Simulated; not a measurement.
One start relaxed at several levels (unnamed code in def2-TZVP; correlated levels with the program's default frozen cores; the program runs unrestricted): [BrSi]+, multiplicity 3.

```xyz
2

Si     0.0315    -0.0802    -1.0646
Br    -0.0315     0.0802     1.0646
```
Charge +1, spin multiplicity 3.

MP2 started from a stationary point reached with r2SCANh/def2-TZVP; CCSD(T) started from a stationary point reached with r2SCANh/def2-TZVP. Bonds are judged by distance (1.2 times the sum of covalent radii, 1.32 for bridging hydrogen, 1.5 where pieces are held stiffly; atoms across a flat four-ring of two O, N, S or halogen bridges, and doubly bridged s-block atoms, are not joined).

The multiplicity alone is fixed; the levels may sit in different spatial states.

| level | first stationary point | lowering from it (kcal/mol) | final structure | point group | Br–Si bonds (Å) | lowest mode (cm⁻¹) | rough cost (core-s, shared machine) |
|---|---|---|---|---|---|---|---|
| r2SCANh | minimum | 0.0 | same bonds | C∞v | 2.131 | 470 | 50 |
| CAM-B3LYP | minimum | 0.0 | same bonds | C∞v | 2.161 | 410 | 40 |
| MP2 | minimum | 0.0 | same bonds | C∞v | 2.127 | 495 | 60 (from a pre-relaxed start) |
| CCSD(T) | minimum | 0.0 | same bonds | C∞v | [?] | [?] | 800 (from a pre-relaxed start) |

Task: Estimate the withheld CCSD(T) entries.

Result: 
- CCSD(T), Br–Si bonds (Å): 2.159
- CCSD(T), lowest mode (cm⁻¹): 431

r2SCANh: At this level the state lies 73.7 kcal/mol above the end found at multiplicity 1.
r2SCANh, CAM-B3LYP: At the end point <S²> = 2.01.
CAM-B3LYP: At this level the state lies 80.9 kcal/mol above the end found at multiplicity 1.
MP2: At this level the state lies 80.0 kcal/mol above the end found at multiplicity 1.
MP2, CCSD(T): At the end point <S²> of the reference = 2.02.
CCSD(T): At this level the state lies 81.3 kcal/mol above the end found at multiplicity 1.
